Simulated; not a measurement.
```yaml
crystal:
  periodic: [false, false, false]
  atoms:
    - {symbol: C, position_ang: [-1.865746, 0.713125, -1.024835]}
    - {symbol: C, position_ang: [-3.333715, 0.734840, -1.087921]}
    - {symbol: C, position_ang: [-4.102694, -0.061402, -0.117664]}
    - {symbol: C, position_ang: [-3.367658, -0.839610, 0.892707]}
    - {symbol: C, position_ang: [-1.899228, -0.784178, 0.907225]}
    - {symbol: C, position_ang: [0.221183, 2.930795, 0.947207]}
    - {symbol: C, position_ang: [0.188007, 4.399447, 0.972831]}
    - {symbol: C, position_ang: [1.030468, 5.147682, 0.025904]}
    - {symbol: C, position_ang: [1.881585, 4.393793, -0.909077]}
    - {symbol: C, position_ang: [1.853935, 2.925637, -0.878587]}
    - {symbol: C, position_ang: [0.393846, -2.932238, -0.920619]}
    - {symbol: C, position_ang: [0.424621, -4.401078, -0.941842]}
    - {symbol: C, position_ang: [1.253497, -5.110547, 0.046086]}
    - {symbol: C, position_ang: [2.027620, -4.318979, 1.016155]}
    - {symbol: C, position_ang: [1.937920, -2.853472, 0.979145]}
    - {symbol: Cl, position_ang: [0.892323, -0.006906, 2.469527]}
    - {symbol: Cl, position_ang: [1.039357, 0.028393, -2.417886]}
    - {symbol: Cl, position_ang: [3.473014, 0.072706, 0.101782]}
    - {symbol: Cr, position_ang: [1.095881, 0.017114, 0.029551]}
    - {symbol: N, position_ang: [-1.161609, -0.026067, -0.038909]}
    - {symbol: N, position_ang: [1.032655, 2.212834, 0.033558]}
    - {symbol: N, position_ang: [1.130091, -2.178379, 0.027132]}
    - {symbol: H, position_ang: [-1.204563, 1.261984, -1.797789]}
    - {symbol: H, position_ang: [-3.858131, 1.365754, -1.900230]}
    - {symbol: H, position_ang: [-5.258128, -0.075112, -0.148451]}
    - {symbol: H, position_ang: [-3.919642, -1.481529, 1.677661]}
    - {symbol: H, position_ang: [-1.267739, -1.318401, 1.714474]}
    - {symbol: H, position_ang: [-0.378350, 2.286982, 1.695980]}
    - {symbol: H, position_ang: [-0.486685, 4.940039, 1.737824]}
    - {symbol: H, position_ang: [1.030017, 6.303579, 0.022091]}
    - {symbol: H, position_ang: [2.570874, 4.931320, -1.663088]}
    - {symbol: H, position_ang: [2.492794, 2.274694, -1.585647]}
    - {symbol: H, position_ang: [-0.197184, -2.316477, -1.699035]}
    - {symbol: H, position_ang: [-0.190078, -4.971851, -1.734975]}
    - {symbol: H, position_ang: [1.302164, -6.265399, 0.054683]}
    - {symbol: H, position_ang: [2.704176, -4.824815, 1.802921]}
    - {symbol: H, position_ang: [2.515117, -2.174304, 1.712132]}
basis:
  gaussian: {orbitals: aug-cc-pVDZ, fitting: {mean_field: def2-universal-jkfit}}
magnetization: {spin_polarized: false, initial_magnetization: 3}
hamiltonian: {xc: {name: r2SCAN}}
scf: {lower_state_search: light}
```

```sh
$ dft run in.yaml --threads 4 --pin off --events-out ev --progress --plain --max-ram 46080MiB --backend cuda --devices 0, --max-vram 37GiB
```

It prints (some lines left out):

```
Functional definition: r2SCAN
2274 factors; integrals over basis functions are off by at most 2.5e-1 eV
mean field evaluation 1: about -86214.8802 eV, gradient 1.1e2 eV
mean field evaluation 2: about -86214.8897 eV, gradient 1.1e2 eV
mean field evaluation 4: about -86050.9805 eV, gradient 3.6e2 eV
mean field evaluation 8: about -86251.4837 eV, gradient 9.9e0 eV
mean field evaluation 16: about -86251.7338 eV, gradient 7.1e-3 eV
mean field evaluation 32: about -86120.2076 eV, gradient 1.5e2 eV
mean field evaluation 64: about -86111.8795 eV, gradient 1.6e2 eV
mean field evaluation 96: about -86097.0650 eV, gradient 1.7e2 eV
mean field -86251.73384195 eV, -3169.6927551667 hartree, gradient 8.8e-5 eV, S^2 3.750000; 2 other end points of the search recorded, 0 dependent functions left out
reference -86251.73393629 eV, -3169.6927586335 hartree; 102, 99 occupied and 587, 590 virtual orbitals, 2274 factors
Total energy: -86251.73393629 eV, -3169.6927586335 hartree
```

Hardware: 4 threads of AMD EPYC 7R13 on a shared host and a share (37 GiB) of an NVIDIA H100 80GB HBM3. Wall time 22 s, peak host memory 1.5 GiB.

With spin_polarized false and unpaired electrons the run is restricted open-shell.
